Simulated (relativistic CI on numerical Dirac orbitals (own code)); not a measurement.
Radial Dirac CI calculation of Zn2+.

Command:

```sh
python run_levels.py task.json out
```

Input:

```
atom Zn  Z=30  charge=2  electrons=28
nucleus A=64  rms_radius_fm=3.9283
hamiltonian dirac-coulomb  breit=on  qed=on  c_scale=1
orbitals kli  potential=per-configuration
slater_scale 1
correlation none
mixing on
grid step=0.0125 r_max=49.7
scf mixing=0.4 start=green max_iterations=66 tolerance=0.05 node_fill=0.05
configurations
  [Ar] 3d10
  [Ar] 3d9 4s
  [Ar] 3d9 4p
end
```

Output:

```
SCF 1: [Ar] 3d10
 iter      energy (Ha)   residual   last orbital (Ha)
    1     -1779.156572   2.17e+00     -4.65884
    2     -1792.877824   5.54e-01     -2.21315
    3     -1793.558224   1.15e-01     -1.50526
    4     -1793.619512   1.79e-01     -1.68293
    5     -1793.697649   2.04e-02     -1.51727
SCF 2: [Ar] 3d9 4s
 iter      energy (Ha)   residual   last orbital (Ha)
    1     -1781.577690   2.05e+00     -1.86257
    2     -1792.588461   5.62e-01     -1.33378
    3     -1793.279722   1.09e-01     -1.12318
    4     -1793.348332   1.47e-01     -1.11391
    5     -1793.388476   2.25e-02     -1.06763
SCF 3: [Ar] 3d9 4p
 iter      energy (Ha)   residual   last orbital (Ha)
    1     -1781.342969   2.05e+00     -1.39812
    2     -1792.320478   5.58e-01     -0.97543
    3     -1793.013615   1.07e-01     -0.82527
    4     -1793.081513   1.30e-01     -0.81563
    5     -1793.113319   1.74e-02     -0.78450
orbital energies (Ha): 2s -43.5787  2p1/2 -38.4922  2p3/2 -37.6169  3s -5.9313  3p1/2 -4.3168  3p3/2 -4.2062  3d3/2 -1.5306  3d5/2 -1.5173
configuration averages (Ha): Dirac-Coulomb, Breit, QED
  3d10                         -1793.697649    0.760429    0.511116
  3d9 4s                       -1793.388476    0.761057    0.511560
  3d9 4p                       -1793.113319    0.760932    0.511222
levels: no., configuration, term, J, E (cm-1), weight
   1 3d10                   1S   0                0.0  1.00
   2 3d9 4s                 3D   3            65784.4  1.00
   3 3d9 4s                 3D   2            67034.8  0.93
   4 3d9 4s                 3D   1            68448.2  1.00
   5 3d9 4s                 1D   2            72159.2  0.93
   6 3d9 4p                 3P*  2           122266.2  0.98
   7 3d9 4p                 3P*  1           124364.4  0.98
   8 3d9 4p                 3F*  3           125510.5  0.77
   9 3d9 4p                 3P*  0           125586.3  1.00
  10 3d9 4p                 3F*  4           125789.7  1.00
  11 3d9 4p                 3F*  2           127049.3  0.97
  12 3d9 4p                 1F*  3           129656.3  0.73
  13 3d9 4p                 1D*  2           130710.1  0.62
  14 3d9 4p                 3D*  3           131213.7  0.87
lowest total energy -1792.426103 Ha
end: converged
```

Against the reference input this run has: SCF tolerance 0.05. The reference run ends at -1792.426511 Ha with Breit and QED terms. The iteration limit was 66 against 150. This setting is bad on purpose; its numbers may not be properties of the ion.

With so few configurations and no correlation, terms lie too far apart (by 10 to 50 % or more near neutrality), their order can be wrong, and levels of other configurations are missing. Terms and fine structure of an open d or f shell near neutrality can be off by tens of per cent either way.
